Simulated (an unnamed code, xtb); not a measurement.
Final energies of C5H11Si (drawn as [CH]=C[Si](C)(C)C), multiplicity 2 in kcal/mol relative to the start "every atom displaced at random, sigma 0.10 A", each level at its own relaxed geometry (xtb for GFN2-xTB, else the unnamed code in def2-TZVP; the unnamed code runs unrestricted). A star marks a level that ends at another structure (bonds, symmetry or shape) than PBE0. These are local relaxations, not a global search.

GFN2-xTB has no spin polarisation.

The structure taken as zero, at PBE0/def2-TZVP:

```xyz
17

C      0.0580     2.4631    -1.1736
C      0.6392     1.6989    -0.2922
Si     0.0728    -0.0598     0.0927
C     -0.3818    -0.1508     1.9098
C     -1.4056    -0.4890    -0.9720
C      1.4948    -1.2302    -0.2612
H     -0.7781     2.3825    -1.8567
H      1.5013     2.0828     0.2616
H     -0.6881    -1.1643     2.1847
H     -1.2069     0.5267     2.1431
H      0.4660     0.1241     2.5429
H     -2.2434     0.1867    -0.7826
H     -1.1601    -0.4360    -2.0356
H     -1.7445    -1.5067    -0.7592
H      2.3752    -0.9724     0.3334
H      1.2203    -2.2612    -0.0202
H      1.7809    -1.1940    -1.3152
```
Charge 0, spin multiplicity 2.

```
start                                                                                                                                 ends at PBE0 as  GFN2-xTB   PBE  PBE0
--------------------------------------------  -------------------------------------------------------------------------------------------------------  --------  ----  ----
every atom displaced at random, sigma 0.10 A                                                                                          same bonds (Cs)       0.0   0.0   0.0
positions of C1 and Si3 exchanged                  lost C–H, Si–C, Si–C, Si–C; formed C–C, C–C, C–C, Si–H (bonds: 4 C–C, 10 C–H, 1 C–Si, 1 H–Si) (Cs)    -23.1*  25.3     …
positions of Si3 and C6 exchanged             lost C–Si, Si–C, Si–C, C–H …; formed C–C, Si–H, Si–H, Si–H … (bonds: 4 C–C, 8 C–H, 1 C–Si, 3 H–Si) (C1)     -13.6  35.0     …
```

Task: Estimate the withheld PBE0 energies.

Result: 
- positions of C1 and Si3 exchanged, PBE0: 27.1
- positions of Si3 and C6 exchanged, PBE0: 34.8

* positions of C1 and Si3 exchanged, GFN2-xTB: lost C–H, Si–C, Si–C, Si–C; formed C–C, C–C, C–C, Si–H (bonds: 4 C–C, 10 C–H, 1 C–Si, 1 H–Si) (C1); against PBE0: C–Si 1.79 against 1.72 Å; C–C–C–Si torsions 30/91/150° against 0/121°, perhaps another electronic state.
